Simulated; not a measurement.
Isolated molecules relaxed with PBE0-D4/def2-TZVP; ΔE leaves out vibrations. CCSD(T)/CBS adds triple-zeta CCSD(T) − MP2 to the extrapolated MP2 energy (def2 sets, frozen cores). This one scheme is used for every species. Functionals use def2-TZVPP. One conformer a species, not always the lowest.

Consider the formal exchange of groups at a C–Al bond: `[CH3][AlH][C]#N` + `CO[SiH2]Cl` → `CO[SiH](Cl)C#N` + `[CH3][AlH2]`.

Is it downhill or uphill in electronic energy at CCSD(T)/CBS, and by how much? (Best estimate.)

The program gave: Uphill: ΔE = +0.43 eV.

What do these levels give: revPBE-D4, PBE0-D4, ωB97X-V, PBE, HF/def2-SVP, MP2/CBS(def2)? (Best estimate.)

The calculation gave: revPBE-D4 0.35, PBE0-D4 0.40, ωB97X-V 0.42, PBE 0.41, HF/def2-SVP 0.48, MP2/CBS(def2) 0.42 eV.

Largest T1 diagnostic among the species: 0.012.

Leaving LDA and LC-ωPBE aside and taking each functional with its dispersion term where it has one, the values, not all of them listed here, spread over 0.12 eV, from B97M-V to B2PLYP. LDA lies −0.05 eV from PBE without D4. The D4 term adds −0.05 eV with B3LYP and −0.03 eV with PBE0; it sums over pairs of atoms, weighted by their polarisabilities, and B3LYP, whose exchange is more repulsive, gets the larger term. In def2-TZVPP, CCSD(T) changes the Hartree–Fock value by −0.07 eV (the triples alone add −0.01 eV) and MP2 changes it by −0.07 eV.

B3LYP here is the variant with VWN-RPA as its local correlation; programs differ in this.

Wall-clock times of runs on species here (7 to 10 atoms): CCSD(T)/def2-SVP single point (4 runs), 0.55 to 7.5 s each; LC-wPBE/def2-TZVPP single point (2 runs), 2.7 to 3.1 s each; B97M-V/def2-TZVPP single point (4 runs), 4.2 to 12 s each; PBE0-D4/def2-TZVP vibrational analysis (4 runs), 36 s to 3 min each. They ran on 2 to 4 threads of AMD EPYC 7R13 or Arm Neoverse V1 (where recorded). Some hosts were shared, and the program was a development build.
